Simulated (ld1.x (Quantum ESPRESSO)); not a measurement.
What one change does to a pseudopotential (plutonium, TM semilocal)

plutonium, norm-conserving Troullier–Martins (semilocal form), made with ld1.x (Quantum ESPRESSO) 7.5 (PBE, scalar-relativistic). Core [Xe] 4f14 5d10, reference 5f6 6s2 6p6 6d0 7s0 7p0 (charge +2). Waves: 6s (bound): rc 2.15 bohr; 6d (bound, empty): rc 3.15 bohr; 5f (bound): rc 1.35 bohr; 6p (bound): rc 3.00 bohr. Local part: the p channel. Core correction: none.

All-electron outer shells of the reference configuration (PBE, scalar-relativistic, ld1.x):

```json
{"shell": "5p", "level (eV)": "-236.20", "outermost node (bohr)": "0.39", "outermost maximum (bohr)": "0.67"}
{"shell": "5d", "level (eV)": "-119.20", "outermost node (bohr)": "0.41", "outermost maximum (bohr)": "0.76"}
{"shell": "6s", "level (eV)": "-62.41", "outermost node (bohr)": "0.75", "outermost maximum (bohr)": "1.29"}
{"shell": "6p", "level (eV)": "-35.74", "outermost node (bohr)": "0.85", "outermost maximum (bohr)": "1.56"}
{"shell": "5f", "level (eV)": "-15.21", "outermost node (bohr)": "0.42", "outermost maximum (bohr)": "0.99"}
{"shell": "7s", "level (eV)": "-14.60", "outermost node (bohr)": "1.68", "outermost maximum (bohr)": "3.18"}
{"shell": "6d", "level (eV)": "-13.14", "outermost node (bohr)": "1.03", "outermost maximum (bohr)": "2.27"}
{"shell": "7p", "level (eV)": "-9.71", "outermost node (bohr)": "2.11", "outermost maximum (bohr)": "4.08"}
```

Change: core correction a·sin(br)/r model core inside 0.56 bohr.

Cutoffs: the cutoffs (Ry, on a coarse ladder) from which the occupation-weighted sum of valence levels, in a spherical-Bessel basis at the reference potential, stays within 10 and 1 mRy of its value at 400 Ry; they do not see the model core or the augmentation charge, which bear on the density cutoff. Errors are all-electron minus pseudo energies relative to the spin-unpolarised reference configuration.

Q: What does the change do?

A: The potential gets neither clearly harder nor softer (120 Ry and 140 Ry → 120 Ry and 140 Ry); both files keep a bound ghost (p); of the 6 tests that both files solve, the error grows in 0 and shrinks in 1 by more than 15 % and 0.3 meV (median size 853.0 → 817.8 meV). A semilocal file is local in each channel, so a ghost entry of none says nothing of the separable form that plane-wave codes build from it. A model core, the more so a compact one, raises the density cutoff, which this test does not measure.

| quantity | base | changed |
| --- | --- | --- |
| cutoff, loose | 120 Ry | 120 Ry |
| cutoff, tight | 140 Ry | 140 Ry |
| bound ghosts | p (extra level of the local part) | p (extra level of the local part) |
| tests counted (converged, no solver errors) | 6 of 7 | 6 of 7 |
| error for 5f6 6s2 6p6 6d0 7s2 7p0, meV [ΔE -18.05 eV] | +1682 | +1669 |
| error for 5f6 6s2 6p6 6d0 7s1 7p0, meV [ΔE -11.72 eV] | +1113 | +1108 |
| error for 5f5 6s2 6p6 6d0 7s0 7p0, meV [ΔE 21.66 eV] | +140 | +129 |
| error for 5f7 6s2 6p6 6d0 7s0 7p0, meV [ΔE -9.64 eV] | +8.6 | +5.7 |
| error for 5f4 6s2 6p6 6d0 7s0 7p0, meV [ΔE 57.31 eV] | +593 | +528 |
| error for 5f6 6s2 6p6 6d0 7s1.5 7p0, meV [ΔE -15.52 eV] | +1454 | +1444 |
| s: phases at 3.41 bohr within 0.05 rad from the reference energy up to (Ry; the scan ends near 5) | -1.9 | -1.9 |
| p: phases at 3.41 bohr within 0.05 rad from the reference energy up to (Ry; the scan ends near 5) | -1.1 | -1.1 |
| d: phases at 3.41 bohr within 0.05 rad from the reference energy up to (Ry; the scan ends near 5) | 0.9 | 0.9 |
| f: phases at 3.41 bohr within 0.05 rad from the reference energy up to (Ry; the scan ends near 5) | 4.0 | 4.0 |

Base: Tests not counted: 5f6 6s2 6p6 6d0 7s0 7p2 (solver errors, printed error -7.4 eV). These tests converged, but a pseudo level misses the all-electron one widely, so the file describes the atom poorly there or has found another state: 5f6 6s2 6p6 6d0 7s2 7p0: 5f by 1.0 eV; 5f5 6s2 6p6 6d0 7s0 7p0: empty 7s by 2.4 eV; 5f4 6s2 6p6 6d0 7s0 7p0: empty 7p by 15.2 eV. Changed file: Tests not counted: 5f6 6s2 6p6 6d0 7s0 7p2 (solver errors, printed error -7.4 eV). These tests converged, but a pseudo level misses the all-electron one widely, so the file describes the atom poorly there or has found another state: 5f6 6s2 6p6 6d0 7s2 7p0: 5f by 1.0 eV; 5f5 6s2 6p6 6d0 7s0 7p0: empty 7s by 2.4 eV; 5f4 6s2 6p6 6d0 7s0 7p0: empty 7p by 15.2 eV. A true bound ghost makes a file unfit for plane-wave use even where its test errors are small: the radial tests pick states by their node count and pass the ghost by. Where a test does run into it, the solver fails or the error is huge.

The phases are scanned on a grid, which can step over a narrow ghost, so a range of agreement may be shorter than given.

Of two timed runs behind this, the shorter took 2.6 s of wall time and the longer 2.7 s, on one thread (processor not recorded).
